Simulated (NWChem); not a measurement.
System meant: AlH4OCl; SMILES of its parts O.[Cl][AlH2]

Here is an NWChem input.

```
start job
memory heap 200 mb stack 900 mb global 1100 mb
geometry units angstroms noautosym nocenter noautoz
  Al     0.833187    -0.500074    -0.064504
  H      1.613256    -0.595866    -1.439226
  H      1.444782    -0.998639     1.318934
  Cl    -0.573260     1.142876     0.083372
  O     -0.687958    -1.806968    -0.222176
  H     -1.476136    -1.236140    -0.197940
  H     -0.769432    -2.434329     0.509602
end
basis spherical
  Al library 6-31g*
  H library 6-31g*
  Cl library 6-31g*
  O library 6-31g*
end
dft
  xc xtpss03 ctpss03
  iterations 150
end
property
  shielding
end
task dft property
```

End of the output:

```
 Vector   24  Occ=0.000000D+00  E= 4.093593D-02
              MO Center=  1.3D+00, -8.0D-01, -2.3D-02, r^2= 5.6D+00
   Bfn.  Coefficient  Atom+Function         Bfn.  Coefficient  Atom+Function
  ----- ------------  ---------------      ----- ------------  ---------------
    11      1.062970  1 Al px                56      0.730267  6 H  s
    22     -0.531727  3 H  s                 20     -0.459102  2 H  s
    32      0.400496  4 Cl s                 46     -0.393381  5 O  s
    58      0.380742  7 H  s                  7      0.358111  1 Al px
    10      0.313625  1 Al s                 47      0.247630  5 O  px

 center of mass
 --------------
 x =  -0.17866635 y =  -0.17833433 z =  -0.05038737

 moments of inertia (a.u.)
 ------------------
         421.463312282479          48.910892093180           5.011943002784
          48.910892093180         177.866323775721         -31.963255728281
           5.011943002784         -31.963255728281         561.986429776105

     Multipole analysis of the density
     ---------------------------------

     L   x y z        total         alpha         beta         nuclear
     -   - - -        -----         -----         ----         -------
     0   0 0 0     -0.000000    -21.000000    -21.000000     42.000000

     1   1 0 0     -0.930194      2.941307      2.941307     -6.812808
     1   0 1 0     -1.530673      5.652918      5.652918    -12.836508
     1   0 0 1      0.330625      1.117041      1.117041     -1.903457

     2   2 0 0    -23.348064    -57.845304    -57.845304     92.342544
     2   1 1 0      4.746309     11.864539     11.864539    -18.982769
     2   1 0 1     -0.314545      1.279312      1.279312     -2.873169
     2   0 2 0    -21.195212   -118.413714   -118.413714    215.632216
     2   0 1 1     -1.987454     -7.770665     -7.770665     13.553877
     2   0 0 2    -27.086688    -21.894252    -21.894252     16.701815

          -----------------------------------------
          Chemical Shielding Tensors (GIAO, in ppm)
          -----------------------------------------

 ------------------------------------------------------------------------
  xtpss03: d2 not coded                    0
 ------------------------------------------------------------------------
 ------------------------------------------------------------------------
  current input line :
    25: task dft property
 ------------------------------------------------------------------------
 ------------------------------------------------------------------------
 This error has not yet been assigned to a category
 ------------------------------------------------------------------------
 For more information see the NWChem manual at https://nwchemgit.github.io

0: xtpss03: d2 not coded:Received an Error in Communication
```

Q: What is wrong, and how is it mended?

A: The program stopped with an error. Cause: this functional's second derivatives, which shieldings need, aren't coded here; the fix takes a hybrid GGA instead. This input runs:
```
start job
memory heap 200 mb stack 900 mb global 1100 mb
geometry units angstroms noautosym nocenter noautoz
  Al     0.833187    -0.500074    -0.064504
  H      1.613256    -0.595866    -1.439226
  H      1.444782    -0.998639     1.318934
  Cl    -0.573260     1.142876     0.083372
  O     -0.687958    -1.806968    -0.222176
  H     -1.476136    -1.236140    -0.197940
  H     -0.769432    -2.434329     0.509602
end
basis spherical
  Al library 6-31g*
  H library 6-31g*
  Cl library 6-31g*
  O library 6-31g*
end
dft
  xc pbe0
  iterations 150
end
property
  shielding
end
task dft property
```
It converges to -779.94086 Ha (PBE0/6-31G* (spherical d), GIAO).
